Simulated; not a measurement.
Correlation energies from several functionals, in hartree. Species: P4+ [Ne] 3s1; Ra2+ [Rn]; Tc [Kr] 4d5 5s2; Ba+ [Xe] 6s1; Zn2+ [Ar] 3d10. Method: non-relativistic Kohn-Sham, LDA (Slater exchange, Perdew-Wang correlation), spin-polarised, spherical densities, point nucleus; computed with a radial shooting solver on a logarithmic mesh with Libxc functionals. Every spin shell is full or empty, so the densities are truly spherical. Functionals are evaluated on that one density, not self-consistently.

PW92: P4+ -0.93605; Ra2+ -9.1253; Tc -3.9376; Ba+ -5.3203; Zn2+ -2.5723
Wigner: P4+ -0.55049; Ra2+ -4.6659; Tc -2.1833; Ba+ -2.9147; Zn2+ -1.5012
Chachiyo: P4+ -0.92057; Ra2+ -9.0292; Tc -3.8785; Ba+ -5.2529; Zn2+ -2.5336
LYP: P4+ -0.46529; Ra2+ -4.7189; Tc -2.0801; Ba+ -2.8086; Zn2+ -1.3724
OP (B88): P4+ -0.45204; Ra2+ -4.6359; Tc -2.0041; Ba+ -2.7275; Zn2+ -1.3342
TPSS: P4+ -0.40809; Ra2+ -5.3915; Tc -2.1473; Ba+ -2.9853; Zn2+ -1.3613
revTPSS: P4+ -0.41724; Ra2+ -5.4351; Tc -2.1781; Ba+ -3.0201; Zn2+ -1.3812
r2SCAN: P4+ -0.40941; Ra2+ -5.4390; Tc -2.1790; Ba+ -3.0089; Zn2+ -1.3720

Cost: 5 timed runs behind this took 0.17 to 0.43 s of wall time each (median 0.29 s), on one thread of Arm Neoverse N1. The hosts were shared, so the times are rough.
